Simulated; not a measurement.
```yaml
crystal:
  periodic: [false, false, false]
  atoms:
    - {symbol: Al, position_ang: [-0.145557, -0.249588, 0.004539]}
    - {symbol: C, position_ang: [1.794925, -0.361446, -0.011203]}
    - {symbol: H, position_ang: [2.216423, 0.060478, 0.917914]}
    - {symbol: H, position_ang: [2.221062, 0.231768, -0.838371]}
    - {symbol: H, position_ang: [2.165728, -1.393541, -0.106561]}
    - {symbol: C, position_ang: [-1.196774, 1.385399, 0.001609]}
    - {symbol: H, position_ang: [-1.051015, 1.940054, -0.941873]}
    - {symbol: H, position_ang: [-0.877367, 2.065477, 0.809760]}
    - {symbol: H, position_ang: [-2.276232, 1.202892, 0.116922]}
    - {symbol: C, position_ang: [-1.132217, -1.939007, 0.019357]}
    - {symbol: N, position_ang: [-1.718996, -2.942477, 0.027917]}
basis:
  gaussian: {orbitals: def2-mTZVP, final_grid: {core_spheres: 1, valence_spheres: 1, degree: 5}}
hamiltonian: {xc: {name: PBE}}
```

```sh
$ dft run in.yaml --threads 4 --pin off --events-out ev --progress --plain --max-ram 3916MiB
```

Shortened log:

```
Functional definition: PBE
1185 factors; their error is unknown
mean field evaluation 1: about -11265.6136 eV, gradient 9.9e1 eV
mean field evaluation 2: about -11229.8504 eV, gradient 1.4e2 eV
mean field evaluation 4: about -11287.2393 eV, gradient 1.3e1 eV
mean field evaluation 8: about -11250.9053 eV, gradient 1.8e2 eV
mean field evaluation 16: about -11261.8603 eV, gradient 7.7e-3 eV
mean field -11261.86026730 eV, -413.8657312602 hartree, gradient 6.4e-5 eV, S^2 0.000000; 0 other end points of the search recorded, 0 dependent functions left out
reference -11261.86059442 eV, -413.8657432815 hartree; 22, 22 occupied and 94, 94 virtual orbitals, 1185 factors
Total energy: -11261.86059442 eV, -413.8657432815 hartree
```

In this input the integration grid is far too coarse. Self-consistency was reached. The result belongs to that input, not to the species as meant.

The run behind this (11 atoms in its input) needed 0.55 s of wall time on 4 threads of Arm Neoverse V2. The host was shared, so the time is rough. The program was a development build.
